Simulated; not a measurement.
Effect of the nuclear size on the dubnium ion Db2+, [Rn] 5f14 6d2 7s1. All-electron calculation, Dirac Kohn-Sham, relativistic LDA (MacDonald-Vosko exchange, VWN5 correlation), spin-unpolarised, spherical densities, finite nucleus; open shells fill j = l - 1/2 first; Fermi nuclear charge, rms radius 5.96 fm. Program: a radial shooting solver on a logarithmic mesh with Libxc functionals. The rms radius is varied about that value; shifts are against it.

[
 {"rms radius (fm)": "4.9586", "total energy shift (eV)": "-407", "density at nucleus (e/bohr^3)": "2.122e+07", "1s1/2 shift (meV)": "-149000", "2s1/2 shift (meV)": "-29100", "6s1/2 shift (meV)": "-117", "6p1/2 shift (meV)": "-8.38", "7s1/2 shift (meV)": "-14.6", "6d3/2 shift (meV)": "4.29", "7p1/2 (empty) shift (meV)": "0.243"},
 {"rms radius (fm)": "5.7453", "total energy shift (eV)": "-88.6", "density at nucleus (e/bohr^3)": "1.892e+07", "1s1/2 shift (meV)": "-32500", "2s1/2 shift (meV)": "-6330", "6s1/2 shift (meV)": "-25.4", "6p1/2 shift (meV)": "-1.84", "7s1/2 shift (meV)": "-3.19", "6d3/2 shift (meV)": "0.934", "7p1/2 (empty) shift (meV)": "0.052"},
 {"rms radius (fm)": "5.9599", "total energy shift (eV)": "0", "density at nucleus (e/bohr^3)": "1.839e+07", "1s1/2 shift (meV)": "0.000", "2s1/2 shift (meV)": "0.000", "6s1/2 shift (meV)": "0.000", "6p1/2 shift (meV)": "0.000", "7s1/2 shift (meV)": "0.000", "6d3/2 shift (meV)": "0.000", "7p1/2 (empty) shift (meV)": "0.000"},
 {"rms radius (fm)": "6.3413", "total energy shift (eV)": "159", "density at nucleus (e/bohr^3)": "1.751e+07", "1s1/2 shift (meV)": "58300", "2s1/2 shift (meV)": "11400", "6s1/2 shift (meV)": "45.6", "6p1/2 shift (meV)": "3.31", "7s1/2 shift (meV)": "5.72", "6d3/2 shift (meV)": "-1.68", "7p1/2 (empty) shift (meV)": "-0.091"},
 {"rms radius (fm)": "6.7168", "total energy shift (eV)": "318", "density at nucleus (e/bohr^3)": "1.674e+07", "1s1/2 shift (meV)": "117000", "2s1/2 shift (meV)": "22700", "6s1/2 shift (meV)": "91.1", "6p1/2 shift (meV)": "6.63", "7s1/2 shift (meV)": "11.4", "6d3/2 shift (meV)": "-3.35", "7p1/2 (empty) shift (meV)": "-0.179"}
]

Slopes of the eigenvalues against <r^2> in GHz/fm^2, as finite differences over the two radii next to the reference (eigenvalue slopes, not the field-shift constants of lines): 1s1/2 3050000, 2s1/2 594000, 6s1/2 2380, 6p1/2 173, 7s1/2 299, 6d3/2 -87.7, 7p1/2 (empty) -4.78.

Time and hardware: 5 timed runs behind this took 0.23 to 0.24 s of wall time each (median 0.23 s), on one thread (processor not recorded).
